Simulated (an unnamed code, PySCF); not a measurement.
FS, doublet, geometry from GFN2-xTB. Base run: PySCF with CASSCF(5,5)/cc-pVDZ.

PySCF was given this input:
```python
from pyscf import gto, scf, mcscf
import numpy

mol = gto.M(
    atom='''
S    -0.00000000   -0.00000000   -0.58553682
F     0.00000000    0.00000000    1.04095435
''',
    basis='cc-pvdz',
    spin=1,
    verbose=4,
)

mf = scf.ROHF(mol)
mf.kernel()
mc = mcscf.CASSCF(mf, 5, 5)
mc.fix_spin_(ss=0.75)
mc.kernel()
occ = numpy.linalg.eigvalsh(mc.fcisolver.make_rdm1(mc.ci, mc.ncas, mc.nelecas))[::-1]
ss = mc.fcisolver.spin_square(mc.ci, mc.ncas, mc.nelecas)[0]
print('natural occupations', occ.round(4), ' <S^2>', round(ss, 4))
```

Programs used: unnamed code, PySCF; a row that names a program was run with it.

The base run was repeated with changes; each row names its change, and settings that it needs were set with it.

```json
[
 {"change": "base", "ΔE vs base (kcal/mol)": "0.000", "natural occupations": "1.99 1.97 1.00 0.04 0.01", "<S^2> of the state": "0.75"},
 {"change": "orbitals = fixed (CASCI); correction = SC-NEVPT2", "ΔE vs base (kcal/mol)": "-172.9", "natural occupations": "1.99 1.98 1.00 0.02 0.00", "<S^2> of the state": "0.75"},
 {"change": "fix_spin_ = off", "ΔE vs base (kcal/mol)": "0.000", "natural occupations": "1.99 1.97 1.00 0.04 0.01", "<S^2> of the state": "0.75"},
 {"change": "active space = 5 electrons, 6 orbitals", "ΔE vs base (kcal/mol)": "-6.46", "natural occupations": "1.98 1.97 1.00 0.04 0.01 0.01", "<S^2> of the state": "0.75"},
 {"change": "code = unnamed; correction = SC-NEVPT2, all electrons", "ΔE vs base (kcal/mol)": "-171.8", "natural occupations": "-", "<S^2> of the state": "-"},
 {"change": "orbitals = fixed (CASCI)", "ΔE vs base (kcal/mol)": "___", "natural occupations": "1.99 1.98 1.00 0.02 0.00", "<S^2> of the state": "0.75"},
 {"change": "active space = 5 electrons, 7 orbitals", "ΔE vs base (kcal/mol)": "-12.45", "natural occupations": "1.97 1.96 1.00 0.04 0.01 0.01 0.01", "<S^2> of the state": "0.75"},
 {"change": "state_average = 2 states", "ΔE vs base (kcal/mol)": "___", "natural occupations": "-", "<S^2> of the state": "-"},
 {"change": "solver = newton", "ΔE vs base (kcal/mol)": "0.000", "natural occupations": "1.99 1.97 1.00 0.04 0.01", "<S^2> of the state": "0.75"},
 {"change": "code = unnamed", "ΔE vs base (kcal/mol)": "___", "natural occupations": "-", "<S^2> of the state": "-"},
 {"change": "correction = SC-NEVPT2", "ΔE vs base (kcal/mol)": "-170.5", "natural occupations": "1.99 1.97 1.00 0.04 0.01", "<S^2> of the state": "0.75"}
]
```

Task: Some entries are withheld; supply them.

Result: 
- orbitals = fixed (CASCI), ΔE vs base (kcal/mol): 15.51
- state_average = 2 states, ΔE vs base (kcal/mol): 0.84
- code = unnamed, ΔE vs base (kcal/mol): -16.54

Active orbitals are taken around the Fermi level unless the row says otherwise; CASSCF can end in different local minima, and two programs can end on different orbitals. State-averaged rows give the lowest state.

Open shells are given as the SCF converged; they aren't shown to be the lowest states, and a large step between rows can be another state.

The unnamed code warned in this series: other orbitals give a lower active-space energy.
